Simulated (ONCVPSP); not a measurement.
neptunium, ONCV: configuration errors across variants

| Quantity | Value |
| --- | --- |
| Element | Np |
| Generator | ONCVPSP 4.0.1 |
| Type | optimised norm-conserving Vanderbilt (ONCV) |
| Functional | PBEsol |
| Relativity | scalar-relativistic |
| Frozen core | [Xe] 4f14 5d10 |
| Valence charge | 15 |
| Reference configuration | 5f4 6s2 6p6 6d1 7s1 (charge +1) |
| Partial waves | 6s+7s: rc 2.30 bohr, ncon 3, nbas 6, qcut 5.4 1/bohr, 2 projectors; 6p: rc 2.00 bohr, ncon 5, nbas 9, qcut 3.8 1/bohr, 2 projectors, debl 3.4 Ha; 6d: rc 3.90 bohr, ncon 5, nbas 9, qcut 3.3 1/bohr, 2 projectors, debl 1 Ha; 5f: rc 1.30 bohr, ncon 4, nbas 7, qcut 8.5 1/bohr, 2 projectors, debl 1.4 Ha |
| Local potential | polynomial inside 1.10 bohr (lpopt 5, dvloc0 1 Ha) |
| Core correction | Teter function, fcfact 3.25, rcfact 1.5 |

All-electron excitation energies from the reference (eV): (1) 5f4 6s2 6p6 6d1 7s2 -6.856; (2) 5f4 6s2 6p6 6d1 7s0 12.237; (3) 5f4 6s2 6p6 6d0 7s0 30.553; (4) 5f4 6s2 6p6 6d1 7s0 7p1 4.162.

A true bound ghost makes a file unfit for plane-wave use even where its test errors are small: the radial tests pick states by their node count and pass the ghost by.

Errors AE − PS in meV (a dash: test not solved or not reliable):

| change | (1) | (2) | (3) | (4) | bound ghosts | GHOST(+) flags above zero |
| --- | --- | --- | --- | --- | --- | --- |
| base | +3.3 | -8.3 | +0.6 | -13 | s, d, p | none |
| core correction Teter function, fcfact 3.25, rcfact 0.98 | +3.5 | -7.6 | +3.3 | -13 | s, d, p | none |
| core correction Teter function, fcfact 3.25, rcfact 1.36 | +3.4 | -7.8 | +3.5 | -13 | s, d, p | none |
| core correction Teter function, fcfact 3.25, rcfact 1.52 | +3.2 | -8.4 | -0.5 | -14 | s, d, p | none |
| core correction Teter function, fcfact 3.25, rcfact 1.72 | +2.4 | -13 | -38 | -16 | s, d, p | none |
| core correction Teter function, fcfact 3.25, rcfact 1.8 | +1.5 | -18 | -73 | -18 | s, d, p | none |
| core correction Teter function, fcfact 3.25, rcfact 2.04 | -6.6 | -59 | -266 | -30 | s, d, p | none |

**Question.** Give the same row for: core correction Teter function, fcfact 3.25, rcfact 1.18.

**Answer.** +3.5, -7.6, +3.4, -13; bound ghosts: s, d, p; GHOST(+) flags above zero: none.

Time and hardware: 8 timed runs behind this needed 5.9 to 7.3 s of wall time each (median 6.9 s), on one thread (processor not recorded).
